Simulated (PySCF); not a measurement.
Isomers of C5H7Cl3, one GFN2-xTB conformer each. Single-point energies are computed at PBE0/pcSseg-1 (PySCF, gas phase, no added dispersion term), electronic only.

```csv
SMILES,GFN2-xTB relative energy (kJ/mol)
CC/C=C\C(Cl)(Cl)Cl,52.6
ClC(Cl)(Cl)C1CCC1,0.0
C=C(C)CC(Cl)(Cl)Cl,45.4
```

Conformers: `[CH3:1][CH2:2]/[CH:3]=[CH:4]\[C:5]([Cl:6])([Cl:7])[Cl:8]` with C1–C2–C3–C4 122°; `[Cl:1][C:2]([Cl:3])([Cl:4])[CH:5]1[CH2:6][CH2:7][CH2:8]1` with C2–C5–C6–C7 -130°, C5–C6–C7–C8 9°, C6–C7–C8–C5 -9°, C2–C5–C8–C7 130°; `[CH2:1]=[C:2]([CH3:3])[CH2:4][C:5]([Cl:6])([Cl:7])[Cl:8]` with C1–C2–C4–C5 104°.

What does PBE0/pcSseg-1 give for the same structures?

```
            SMILES  PBE0/pcSseg-1 E (Eh)  PBE0/pcSseg-1 (kJ/mol)  GFN2-xTB (kJ/mol)  point group
 ClC(Cl)(Cl)C1CCC1           -1574.54368                     0.0                0.0           Cs
C=C(C)CC(Cl)(Cl)Cl           -1574.54107                     6.8               45.4           C1
CC/C=C\C(Cl)(Cl)Cl           -1574.53609                    19.9               52.6           C1
```

Both levels put the same isomer lowest; measured from each level's own lowest isomer, the values differ by up to 38.6 kJ/mol (C=C(C)CC(Cl)(Cl)Cl: 45.4 against 6.8). As drawn, the lowest has a four-membered ring, which the highest lacks; the highest has a C=C bond outside aromatic rings, which the lowest lacks. Neighbours about 10 kJ/mol apart or less (ClC(Cl)(Cl)C1CCC1 and C=C(C)CC(Cl)(Cl)Cl) can change places with a better method, another conformer or zero-point energy.

Which frontier levels, dipoles and rotational constants go with these structures?

```json
{"SMILES": "ClC(Cl)(Cl)C1CCC1", "HOMO (eV, PBE0/pcSseg-1)": "-8.67", "LUMO (eV)": "-0.58", "dipole (D)": "2.29", "A, B, C (MHz)": "1551, 970.8, 890.4"}
{"SMILES": "C=C(C)CC(Cl)(Cl)Cl", "HOMO (eV, PBE0/pcSseg-1)": "-7.58", "LUMO (eV)": "-0.81", "dipole (D)": "1.98", "A, B, C (MHz)": "1595, 921.7, 810.0"}
{"SMILES": "CC/C=C\\C(Cl)(Cl)Cl", "HOMO (eV, PBE0/pcSseg-1)": "-7.89", "LUMO (eV)": "-1.18", "dipole (D)": "2.50", "A, B, C (MHz)": "1791, 782.4, 740.8"}
```

As an exercise, what shares would exp(−E/RT) give at 500 K from these electronic energies alone (no entropy, no degeneracies)?

RT = 4.157 kJ/mol: ClC(Cl)(Cl)C1CCC1 83.3 %, C=C(C)CC(Cl)(Cl)Cl 16.0 %, CC/C=C\C(Cl)(Cl)Cl 0.7 %.

Run times: 3 timed runs behind this (PBE0/pcSseg-1 NMR shielding; inputs of 15 atoms) needed 29 to 57 s of wall time each, on one thread of Arm Neoverse N1 or Arm Neoverse V1. The hosts were shared, so the times are rough.
